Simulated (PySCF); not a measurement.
## Finite-field polarisability of Se⁺ (selenium, charge +1)

[Ar] 3d10 4s2 4p3, high-spin 4S determinant. All numbers are calculated (PySCF 2.14, the spin-free X2C one-electron Hamiltonian (Gaussian nucleus), in x2c-TZVPPall with one added diffuse shell each of s, p, d type (7s6p5d1f, 57 functions)). Frozen: [Ar] 3d10. Energy changes in a uniform field (μhartree):

```
axis  F (au)        HF       MP2      CCSD   CCSD(T)
   x  0.0038  -102.164  -100.141   -99.992   -99.906
   x  0.0076  -408.744  -400.653  -400.055  -399.714
```

(1) Derive α along x at CCSD(T) from the two fields.

(2) And the mean polarisability at each level?

Results:

(1) With ΔE = −αF²/2 − γF⁴/24, α = −(16 ΔE(F) − ΔE(2F))/(6F²) = 13.84 bohr³.

(2) HF 14.15, MP2 13.87, CCSD 13.85, CCSD(T) 13.84 bohr³.
